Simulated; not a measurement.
Reactions of `CB(C)O`.

Isolated molecules relaxed with PBE0-D4/def2-TZVP; ΔE leaves out vibrations. CCSD(T)/CBS adds triple-zeta CCSD(T) − MP2 to the extrapolated MP2 energy (def2 sets, frozen cores). This one scheme is used for every species. DFT in def2-TZVPP. B3LYP here is the variant with VWN-RPA as its local correlation; programs differ in this. For Ge, Se outer-core shells are correlated without core-valence functions, which leaves a few kJ/mol of doubt a bond. Scalar relativity is left out up to krypton. One conformer a species, not always the lowest.

```json
{"reaction": "`CB(C)O` + H₂Se → `CB(C)[SeH]` + H₂O", "r2SCAN-D4 (eV)": "0.59", "ωB97M-V (eV)": "0.65", "PBE0-D4 (eV)": "0.55", "B3LYP-D4 (eV)": "0.63"}
{"reaction": "`CB(C)O` + GeH₄ → `C[B](C)[GeH3]` + H₂O", "r2SCAN-D4 (eV)": "1.59", "ωB97M-V (eV)": "1.62", "PBE0-D4 (eV)": "1.52", "B3LYP-D4 (eV)": "1.60"}
{"reaction": "`CB(C)O` + H₂S → `CB(O)S` + CH₄", "r2SCAN-D4 (eV)": "-0.80", "ωB97M-V (eV)": "-0.72", "PBE0-D4 (eV)": "-0.77", "B3LYP-D4 (eV)": "-0.76"}
{"reaction": "`CB(C)O` + H₂O → `CB(O)O` + CH₄", "r2SCAN-D4 (eV)": "-1.33", "ωB97M-V (eV)": "-1.30", "PBE0-D4 (eV)": "-1.26", "B3LYP-D4 (eV)": "-1.33"}
{"reaction": "`CB(C)O` + H–F → `CB(C)F` + H₂O", "r2SCAN-D4 (eV)": "-0.16", "ωB97M-V (eV)": "-0.15", "PBE0-D4 (eV)": "-0.12", "B3LYP-D4 (eV)": "-0.15"}
{"reaction": "`CB(C)O` + `FC(F)(F)O[SiH3]` → `C[SiH2]OC(F)(F)F` + `CBO`", "r2SCAN-D4 (eV)": "-0.07", "ωB97M-V (eV)": "-0.08", "PBE0-D4 (eV)": "-0.06", "B3LYP-D4 (eV)": "-0.07"}
{"reaction": "`CB(C)O` + CH₃OH → `COB(C)O` + CH₄", "r2SCAN-D4 (eV)": "-1.46", "ωB97M-V (eV)": "-1.44", "PBE0-D4 (eV)": "-1.39", "B3LYP-D4 (eV)": "-1.47"}
{"reaction": "`CB(C)O` + `CC(N)F` → `CNC(C)F` + `CBO`", "r2SCAN-D4 (eV)": "0.82", "ωB97M-V (eV)": "0.79", "PBE0-D4 (eV)": "0.80", "B3LYP-D4 (eV)": "0.76"}
{"reaction": "`CB(C)O` + H₂ → `CBC` + H₂O", "r2SCAN-D4 (eV)": "1.35", "ωB97M-V (eV)": "1.31", "PBE0-D4 (eV)": "1.27", "B3LYP-D4 (eV)": "1.31"}
{"reaction": "`CB(C)O` + `OBS` → `CSBO` + `CBO`", "r2SCAN-D4 (eV)": "0.64", "ωB97M-V (eV)": "0.62", "PBE0-D4 (eV)": "0.61", "B3LYP-D4 (eV)": "0.59"}
```

Question: Give the CCSD(T)/CBS values in the same order. (Best estimate.)

Answer: the program gave: 0.52, 1.50, -0.74, -1.25, -0.12, -0.07, -1.42, 0.79, 1.26, 0.61 eV.

Largest T1 diagnostic: 0.013, for `OBS`.

Wall-clock times of runs on species here (2 to 13 atoms): PBE0-D4/def2-TZVPP single point (23 runs), 0.05 to 9.5 s each on 2 to 4 threads, plus one NVIDIA H100 GPU for one of the runs; r2SCAN-D4/def2-TZVPP single point (23 runs), 0.2 to 9 s each on 2 to 4 threads, plus one NVIDIA H100 GPU for one of the runs; CCSD(T)/def2-TZVPP single point (23 runs), 0.1 s to 4.2 min each on 2 to 4 threads, plus one NVIDIA H100 GPU for 2 of the runs; PBE0-D4/def2-TZVP vibrational analysis (21 runs), 0.15 s to 3.3 min each on 2 to 4 threads. They ran on various AMD EPYC and Arm Neoverse processors (where recorded). Some hosts and some GPUs were shared with other jobs. The program was a development build.
